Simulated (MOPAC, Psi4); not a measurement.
Relaxed torsion scan: SMILES N#CC[SiH2]c1occc1 (C6H7NOSi), singlet. Scanned: dihedral C2–C3–Si4–C5; all other coordinates were relaxed at GFN2-xTB. Points at φ and −φ are mirror images. Heavy atoms are numbered in the order of the SMILES N#CC[SiH2]c1ccco1, hydrogens after them in the order of the atoms that carry them; the mirror image has the same energies with the sign of each dihedral reversed.

Levels: PBE-D3(BJ)/def2-SVP // GFN2-xTB (Psi4); PM7, restricted, heats of formation // GFN2-xTB (MOPAC); B3LYP-D3(BJ)/def2-SVP // GFN2-xTB (Psi4).

Energies in kcal/mol, each method relative to its own lowest point.

| φ / ° | PBE-D3(BJ)/def2-SVP | PM7 | B3LYP-D3(BJ)/def2-SVP |
|---|---|---|---|
| -160 | 1.4 | 0.8 | 1.5 |
| -140 | 2.3 | 1.4 | 2.5 |
| -120 | 2.7 | 1.6 | 2.9 |
| -100 | 2.0 | 1.1 | 2.2 |
| -80 | 0.8 | 0.4 | 0.9 |
| -60 | 0.0 | 0.0 | 0.0 |
| -40 | 0.5 | 0.6 | 0.5 |
| -20 | 1.2 | 1.7 | 1.3 |
| 0 | 1.8 | 2.1 | 1.9 |
| 20 | 1.2 | 1.7 | 1.3 |
| 40 | 0.5 | 0.6 | 0.5 |
| 60 | 0.0 | 0.0 | 0.0 |
| 80 | 0.8 | 0.4 | 0.9 |
| 100 | 2.0 | 1.1 | 2.2 |
| 120 | 2.7 | 1.6 | 2.9 |
| 140 | 2.3 | 1.4 | 2.5 |
| 160 | 1.4 | 0.8 | 1.5 |
| 180 | 0.9 | 0.5 | 1.0 |
